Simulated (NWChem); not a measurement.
|  | SMILES | formula | geometry optimised at |
|---|---|---|---|
| A | N[Si@H]1C=NC=N1 | C2H5N3Si | B3LYP/6-31G* (spherical d) |
| B | C(C#N)[Si@@H](O)Cl | C2H4ClNOSi | B3LYP/6-31G* (spherical d) |
| C | O=C/N=C/[SiH2]Cl | C2H4ClNOSi | B3LYP/6-31G* (spherical d) |
| D | N#C/N=C\[SiH2]N | C2H5N3Si | B3LYP/6-31G* (spherical d) |

Problem. Rank by dipole moment, lowest first, as NWChem gives it at B3LYP/def2-TZVP. Flexible species stand in one conformer each, which need not be the lowest.

Solution. A (2.35 D), C (2.65 D), B (3.35 D), D (3.85 D)
